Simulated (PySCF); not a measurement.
## NaAt⁺: frontier orbitals

UHF at R = 3.205 Å; PySCF, scalar-relativistic core potentials, basis sets Na aug-cc-pVDZ, At aug-cc-pVDZ-PP with ECP60. State: ²Π (doublet), unpaired electrons π ↑. Only the outer orbitals are listed, counted within each symmetry, core potentials removing the inner ones.

```json
{"spin": "α", "orbital": "3π", "occ.": "1", "ε (eV)": "-47.94", "on Na (%)": "100", "main shells (%)": "100 Na p"}
{"spin": "α", "orbital": "3π", "occ.": "1", "ε (eV)": "-47.94", "on Na (%)": "100", "main shells (%)": "100 Na p"}
{"spin": "α", "orbital": "6σ", "occ.": "1", "ε (eV)": "-47.93", "on Na (%)": "100", "main shells (%)": "100 Na p"}
{"spin": "α", "orbital": "7σ", "occ.": "1", "ε (eV)": "-31.25", "on Na (%)": "1", "main shells (%)": "99 At s"}
{"spin": "α", "orbital": "4π", "occ.": "1", "ε (eV)": "-16.13", "on Na (%)": "0", "main shells (%)": "100 At p"}
{"spin": "α", "orbital": "8σ", "occ.": "1", "ε (eV)": "-15.17", "on Na (%)": "2", "main shells (%)": "97 At p"}
{"spin": "α", "orbital": "4π", "occ.": "1", "ε (eV)": "-14.69", "on Na (%)": "1", "main shells (%)": "99 At p"}
{"spin": "α", "orbital": "9σ", "occ.": "0", "ε (eV)": "-4.18", "on Na (%)": "102", "main shells (%)": "97 Na s"}
{"spin": "α", "orbital": "5π", "occ.": "0", "ε (eV)": "-2.63", "on Na (%)": "103", "main shells (%)": "103 Na p"}
{"spin": "α", "orbital": "5π", "occ.": "0", "ε (eV)": "-2.55", "on Na (%)": "104", "main shells (%)": "104 Na p"}
{"spin": "β", "orbital": "3π", "occ.": "1", "ε (eV)": "-47.94", "on Na (%)": "100", "main shells (%)": "100 Na p"}
{"spin": "β", "orbital": "3π", "occ.": "1", "ε (eV)": "-47.94", "on Na (%)": "100", "main shells (%)": "100 Na p"}
{"spin": "β", "orbital": "6σ", "occ.": "1", "ε (eV)": "-47.93", "on Na (%)": "100", "main shells (%)": "100 Na p"}
{"spin": "β", "orbital": "7σ", "occ.": "1", "ε (eV)": "-29.02", "on Na (%)": "1", "main shells (%)": "99 At s"}
{"spin": "β", "orbital": "8σ", "occ.": "1", "ε (eV)": "-14.59", "on Na (%)": "6", "main shells (%)": "94 At p"}
{"spin": "β", "orbital": "4π", "occ.": "1", "ε (eV)": "-14.10", "on Na (%)": "1", "main shells (%)": "99 At p"}
{"spin": "β", "orbital": "4π", "occ.": "0", "ε (eV)": "-5.79", "on Na (%)": "4", "main shells (%)": "96 At p"}
{"spin": "β", "orbital": "9σ", "occ.": "0", "ε (eV)": "-4.17", "on Na (%)": "102", "main shells (%)": "96 Na s"}
{"spin": "β", "orbital": "5π", "occ.": "0", "ε (eV)": "-2.55", "on Na (%)": "104", "main shells (%)": "104 Na p"}
```

Q: Which are the highest filled and the lowest empty level, where do they sit, and how wide is the gap?

A: Highest filled β 4π at -14.10 eV (in %: 99 At p); lowest empty β 4π at -5.79 eV (in %: 96 At p); the gap at UHF is 8.31 eV. Both belong to one degenerate shell, split only by its one-sided filling, so this is no excitation gap.

The bond order (Mayer) is 0.21. The ⟨S²⟩ is 0.755, the charge on Na (Mulliken, basis-dependent) is 0.89 and the charge on Na (Löwdin, basis-dependent) is 0.68. The dipole moment (positive dipole points towards At; it is taken about the centre of mass and depends on that origin) is -11.32 D, the polarisability along the bond is 43.4 bohr³ and the polarisability across the bond is 35.1 bohr³.

Shares are Mulliken populations and can fall outside 0 to 100 %.

Spin–orbit coupling is left out, which matters for elements this heavy, above all for dissociation energies. The state is the lowest determinant that a PBE0 search found; another state may lie lower at other levels.
